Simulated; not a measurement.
Ideal-gas functions of B₂Br₂H₄, SMILES `[BH2-]1[Br+][BH2-][Br+]1` at 600 K and 1 bar, from a frequency run at PBE0-D4/def2-TZVP.

Molar mass 185.46 g/mol, point group C2v (symmetry number 2), electronic degeneracy 1, moments of inertia 63.1, 398.036, 444.529 u Å². Harmonic wavenumbers (cm⁻¹, unscaled): 84, 174, 357, 439, 454, 502, 702, 725, 807, 814, 957, 1047, 1131, 1141, 2615, 2618, 2736, 2737.

Use S(trans) = R[1.5 ln M + 2.5 ln T − 1.1517]; rotational temperatures θ = 24.2544 K / I; S(rot) = R[ln(√π/σ · √(T³/θAθBθC)) + 1.5]; for each mode x = 1.438777 ν̃/T, S = R[x/(eˣ − 1) − ln(1 − e⁻ˣ)] and H = RT x/(eˣ − 1); 1 cm⁻¹ = 0.0119627 kJ/mol; R = 8.31446 J/(mol·K).

Task: By hand: the entropy, in J/(mol·K).

Result: Translation 188.5. Rotation: θ = 0.3844, 0.0609, 0.0546 K, giving 118.9. Vibration, mode by mode: 21.65, 15.64, 9.86, 8.26, 8.01, 7.26, 4.90, 4.69, 4.01, 3.96, 3.02, 2.55, 2.17, 2.13, 0.11, 0.11, 0.09, 0.09, in all 98.5. Electronic 0.0. Sum 405.9 J/(mol·K).

Task: By hand: H − E and G − E in kJ/mol, counted from the electronic energy.

Result: Zero-point energy ½ × 20040 × 0.0119627 = 119.9; thermal vibration 31.3; translation, rotation and pV give 4 RT = 20.0. H − E = 171.2 kJ/mol, and G − E = 171.2 − 600 × 405.9/1000 = -72.3 kJ/mol.

Vibration gives 24 % of the entropy, 21.7 J/(mol·K) of it from the mode under 150 cm⁻¹: soft modes count most, and the harmonic formula is weakest for them.

Wall times of runs on this molecule (8 atoms): PBE0-D4/def2-TZVP relaxation, 37 s; PBE0-D4/def2-TZVP vibrational analysis, 2.1 min. They ran on 4 threads of Arm Neoverse V1. The hosts were shared, so the times are rough. The program was a development build.
